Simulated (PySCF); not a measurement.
A survey of 19F NMR shifts

Theory: geometry from GFN2-xTB, GIAO PBE0/pcSseg-1 shieldings, in PySCF 2.14.0 with density-fitted response routines (single conformer, rapidly exchanging positions averaged, relativity neglected, gas phase).

Shieldings were converted by a linear fit to measured shifts: 19F: δ = 146.13 − 0.903σ +14.6 on sp3 carbon (rms 6.0 ppm, 223 shifts, 7.0 ppm with the 5 outliers that the fit left out vs CFCl3, solution or neat liquid). Occasional misses reach two or three times the rms, and more in compound classes unlike the fitted ones.

**Question.** Give the 19F shifts of `O=C1C=CC(=O)C(C(F)(F)F)=C1`, `CO[SiH](OC)OCC(F)(F)F`.

**Answer.** 
```csv
compound,environment,δ (ppm)
O=C1C=CC(=O)C(C(F)(F)F)=C1,fluorine of a CF3 group (×3),-66.5
CO[SiH](OC)OCC(F)(F)F,fluorine of a CF3 group (×3),-77.2
```

**Question.** Match the shifts -51.2, -69.9, -103.6, -118.1, -129.2 ppm to `FC(F)c1ccco1`, `CC[C@H](C)n1ncpc1F`, `CC(=S)C(F)(F)F`, `C=C[P@@]1(=O)C(F)=CC(C)=C1C`, `O=C(O)C#CC(F)(F)F`.

**Answer.** -51.2: O=C(O)C#CC(F)(F)F (fluorine of a CF3 group); -69.9: CC(=S)C(F)(F)F (fluorine of a CF3 group); -103.6: FC(F)c1ccco1 (fluorine of a CF2 group); -118.1: CC[C@H](C)n1ncpc1F (aryl fluorine); -129.2: C=C[P@@]1(=O)C(F)=CC(C)=C1C (vinylic fluorine).

Cost: 7 timed runs behind this (PBE0/pcSseg-1 NMR shielding; inputs of 10 to 21 atoms) needed 14 to 57 s of wall time each (median 38 s), on one thread of AMD EPYC 9R14 or Arm Neoverse V2 (where recorded). Some hosts were shared, so the times are rough.
